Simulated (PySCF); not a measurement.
Vertical excitations of a molecule C3H6BFO2 from TDA-PBE/def2-SVPD run with PySCF, as energy in eV (oscillator strength): 5.28 (0.001), 6.22 (0.010), 6.34 (0.150), 7.00 (0.022), 7.14 (0.028), 7.23 (0.060), 7.41 (0.006), 7.49 (0.038), 7.65 (0.042), 7.90 (0.092). Lowest triplet (TDA): 4.30 eV. Coordinates come from a ωB97X-D3(BJ)/def2-SVP optimisation. The values are those of a single conformer.

Pick the molecule that these values belong to.
A. O[C@@H]1C[C@H](O)B1F
B. C=C(C)OB(O)F
C. CB(CF)OC=O
D. COB1OC[C@H]1F

B, C=C(C)OB(O)F
